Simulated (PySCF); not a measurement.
Screening by computed properties: pick the candidate that meets the target.

All species are isolated and taken at one optimised geometry, non-relativistic unless stated; the electronic structure was computed with PySCF and density fitting.

The conformers computed, where there is a choice (atom-mapped SMILES and torsion angles):
- `[CH2:1]=[CH:2][c:3]1[cH:4][cH:5][cH:6][c:7]([F:8])[c:9]1[F:10]`: C1–C2–C3–C4 -1°
- `[CH3:1][Si:2]([CH3:3])([CH3:4])[O:5][c:6]1[cH:7][cH:8][cH:9][o:10]1`: C1–Si2–O5–C6 60°, Si2–O5–C6–C7 -178°
- `[F:1][CH2:2][C:3]([F:4])([F:5])[C:6]([F:7])([F:8])[F:9]`: F1–C2–C3–F4 177°, C2–C3–C6–F7 -68°
- `[CH3:1][Si:2]([CH3:3])([CH3:4])[O:5][c:6]1[cH:7][cH:8][o:9][cH:10]1`: C1–Si2–O5–C6 -178°, Si2–O5–C6–C7 -5°

The conformers of `N=C1CCCC1`, `[SiH3][SiH2]N1CCCC1` and `O=S1(=O)C[C@@H](F)CC=C1F` aren't listed.

**Question.** Wanted: HOMO–LUMO gap between 8.6 eV and 11 eV (CAM-B3LYP/def2-SVPD) and vertical ionisation energy below 9 eV (ΔSCF CAM-B3LYP/def2-SVPD), at PBE0-D3(BJ)/def2-SVP geometries. Which candidate meets both?
A. `Cc1ccc(C#N)cc1`
B. `C=Cc1cccc(F)c1F`
C. `FC(C(F)(CF)F)(F)F`
D. `[SiH3][SiH2]N1CCCC1`
E. `N=C1CCCC1`
F. `C[Si](C)(C)OC1=COC=C1`
G. `C[Si](C)(C)Oc1ccco1`

**Answer.** D. Computed values:
```
              species  HOMO–LUMO gap  vertical ionisation energy
      C=Cc1cccc(F)c1F        7.64 eV                     8.81 eV
  C[Si](C)(C)Oc1ccco1        8.12 eV                     7.77 eV
       Cc1ccc(C#N)cc1        8.23 eV                     9.35 eV
C[Si](C)(C)OC1=COC=C1        8.43 eV                     8.08 eV
  [SiH3][SiH2]N1CCCC1        8.74 eV                     8.19 eV
            N=C1CCCC1        9.71 eV                     9.52 eV
    FC(C(F)(CF)F)(F)F       13.05 eV                    12.97 eV
```

**Question.** Wanted: static isotropic polarisability between 70 au and 105 au (CAM-B3LYP/def2-SVPD) and lowest singlet excitation above 5.1 eV (TDDFT CAM-B3LYP/def2-SVPD), at PBE0-D3(BJ)/def2-SVP geometries. Which candidate meets both?
A. `FCC(F)(F)C(F)(F)F`
B. `N=C1CCCC1`
C. `C[Si](C)(C)OC1=CC=CO1`
D. `C=Cc1cccc(F)c1F`
E. `O=S1(=O)C[C@@H](F)CC=C1F`

**Answer.** E. Computed values:
```
                 species  static isotropic polarisability  lowest singlet excitation
       FCC(F)(F)C(F)(F)F                          42.6 au                    9.45 eV
               N=C1CCCC1                          64.5 au                    5.32 eV
O=S1(=O)C[C@@H](F)CC=C1F                          82.6 au                    6.75 eV
         C=Cc1cccc(F)c1F                          97.2 au                    4.95 eV
   C[Si](C)(C)OC1=CC=CO1                         111.9 au                    5.70 eV
```

**Question.** Wanted: lowest triplet excitation (Tamm–Dancoff) above 5 eV (TDA CAM-B3LYP/def2-SVPD) and HOMO energy above -10 eV (CAM-B3LYP/def2-SVPD), at PBE0-D3(BJ)/def2-SVP geometries. Which candidate meets both?
A. `N=C1CCCC1`
B. `[SiH3][SiH2]N1CCCC1`
C. `C[Si](C)(C)Oc1ccco1`
D. `c1cc(C=C)c(c(F)c1)F`
E. `FCC(F)(F)C(F)(F)F`

**Answer.** B. Computed values:
```
            species  lowest triplet excitation (Tamm–Dancoff)  HOMO energy
c1cc(C=C)c(c(F)c1)F                                   3.18 eV     -8.15 eV
C[Si](C)(C)Oc1ccco1                                   3.88 eV     -7.06 eV
          N=C1CCCC1                                   4.61 eV     -8.67 eV
[SiH3][SiH2]N1CCCC1                                   5.33 eV     -7.70 eV
  FCC(F)(F)C(F)(F)F                                   8.95 eV    -11.92 eV
```

**Question.** Wanted: dipole moment below 2.4 D (CAM-B3LYP/def2-SVPD) and smallest rotational constant above 0.7 GHz (PBE0-D3(BJ)/def2-SVP), at PBE0-D3(BJ)/def2-SVP geometries. Which candidate meets both?
A. `C[Si](C)(C)OC1=CC=CO1`
B. `C1=CC=C2NC=CC2=C1`
C. `C=Cc1cccc(F)c1F`
D. `Cc1ccc(C#N)cc1`

**Answer.** B. Computed values:
```csv
species,dipole moment,smallest rotational constant
C[Si](C)(C)OC1=CC=CO1,1.32 D,0.652 GHz
C1=CC=C2NC=CC2=C1,2.15 D,1.153 GHz
C=Cc1cccc(F)c1F,2.58 D,0.749 GHz
Cc1ccc(C#N)cc1,5.37 D,0.836 GHz
```

Wall time of the runs: PBE0-D3(BJ)/def2-SVP geometry optimisation (4 runs, 16 to 22 atoms), 29 s to 2.8 min each; TDDFT CAM-B3LYP/def2-SVPD (9 runs, 11 to 22 atoms), 1.7 to 7.3 min each. They ran on one thread (processor not recorded). Each time covers all that its run computed.
